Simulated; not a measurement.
VCl2(IH)2 (C6H8Cl2N4V), relaxed as a doublet with UKS r2SCAN-D4/def2-SVP, starting from the r2SCAN-D4/def2-SVP geometry of the neutral quartet. Force threshold 0.03 eV/Å.

The charge 0 doublet is spin-contaminated (final ⟨S²⟩ up to 1.47, 0.75 for a pure state). At r2SCAN-D4/def2-SVP a quartet of charge 0 lies 0.64 eV below the doublet, each at its own geometry.

Start:

```xyz
21

V     1.0457    1.0378    1.2158
Cl   -0.4723    2.8845    1.1402
Cl    2.7002   -0.6732    1.4501
C     1.1223    0.9222   -0.8463
N     1.8758    0.0927   -1.6133
C     1.6809    0.3080   -2.9622
C     0.7632    1.3207   -3.0550
N     0.4475    1.6691   -1.7577
H     2.5010   -0.5728   -1.1571
H     2.1952   -0.2565   -3.7364
H     0.3265    1.8045   -3.9255
H    -0.1870    2.3983   -1.4305
C    -0.4906   -0.2955    1.5806
N    -1.8204   -0.0379    1.6774
C    -2.5544   -1.1748    1.9465
C    -1.6492   -2.1999    2.0252
N    -0.4113   -1.6333    1.7999
H    -2.1486    0.9222    1.5661
H    -3.6358   -1.1730    2.0614
H    -1.7932   -3.2599    2.2206
H     0.5046   -2.0833    1.8002
```

```
step  energy (eV)  largest force component (eV/Å)  SCF passes
   1  -63019.6032                           0.632          82
   2  -63019.6552                           0.381          40
   3  -63019.6735                           0.084          39
   4  -63019.6780                           0.066          40
   5  -63019.6792                           0.049          42
   6  -63019.6797                           0.027          36
```

Force components are those of the run's own axes.

End:

```xyz
21

V     1.025    0.962    1.164
Cl   -0.324    2.861    1.223
Cl    2.731   -0.564    1.530
C     1.105    0.899   -0.845
N     1.884    0.096   -1.633
C     1.684    0.332   -2.980
C     0.751    1.327   -3.060
N     0.421    1.653   -1.758
H     2.525   -0.567   -1.207
H     2.211   -0.209   -3.762
H     0.313    1.819   -3.924
H    -0.215    2.379   -1.438
C    -0.489   -0.305    1.553
N    -1.828   -0.045    1.634
C    -2.565   -1.175    1.933
C    -1.665   -2.197    2.054
N    -0.420   -1.644    1.825
H    -2.166    0.906    1.511
H    -3.646   -1.168    2.041
H    -1.815   -3.248    2.286
H     0.483   -2.112    1.854
```

By distances, no bond broke or formed. The bond that changes most is V1–Cl3, from 2.39 to 2.32 Å (atoms count from 1).

No frequencies were taken in this run, so the end may be a saddle point.

It took 28 s on 8 threads of Intel Xeon 6975P-C on a shared host.
